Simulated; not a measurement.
Relaxations of different proposals for one formula. Ga2H2O. Multiplicity 1 throughout.

Level of theory: PBE/def2-TZVP, restricted.

```tsv
	start	first stationary point	final structure	point group	ΔE (kcal/mol)
A	[OH][GaH][Ga]	minimum	formed Ga–O (bonds: 1 Ga–Ga, 1 Ga–H, 2 Ga–O, 1 H–O)	Cs	15.1
B	[Ga][O][GaH2]	minimum	same bonds	C2v	0.0
C	[O]=[Ga][GaH2]	minimum	same bonds	C2v	43.8
```

ΔE is the electronic energy of the final structure above the lowest one found. Bonds are judged by distance (1.2 times the sum of covalent radii, 1.32 for bridging hydrogen, 1.5 where pieces are held stiffly; atoms across a flat four-ring of two O, N, S or halogen bridges, and doubly bridged s-block atoms, are not joined). An optimiser finds the nearest stationary point, so a lower structure may exist. Each isomer stands in the conformation that its start led to.
